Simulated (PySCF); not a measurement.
**How methods differ on the ionisation energy of No⁺**

No⁺ [Rn] 5f14 7s1 (2S) → No²⁺ [Rn] 5f14 (1S), as a difference of total energies. Calculation: PySCF 2.14, in cc-pVDZ-X2C (9s8p6d4f1g, 100 functions); the spin-free X2C one-electron Hamiltonian (Gaussian nucleus). Correlated levels: valence: [Xe] 4f14 5d10 frozen; valence and next inner shell: [Kr] 4d10 4f14 frozen. The calculations carry no spin-orbit coupling.

| method | ionisation energy (eV) |
| --- | --- |
| UHF | 11.768 |
| LDA | 13.253 |
| PBE | 12.989 |
| PBE0 | 12.747 |
| r2SCAN | 12.704 |
| MP2 (valence) | 12.739 |
| SCS-MP2 (valence) | 12.547 |
| MP2 (valence and next inner shell) | 12.779 |
| SCS-MP2 (valence and next inner shell) | 12.581 |

Problem. How much does correlation contribute at MP2 (valence and next inner shell)?

Solution. 12.779 − (11.768) = 1.011 eV, measured against UHF.

Errors of the correlated levels include the incompleteness of this basis and the frozen core.

For comparison: 12.93 ± 0.04 eV (theoretical estimate listed by NIST; NIST Atomic Spectra Database, ionization energies).
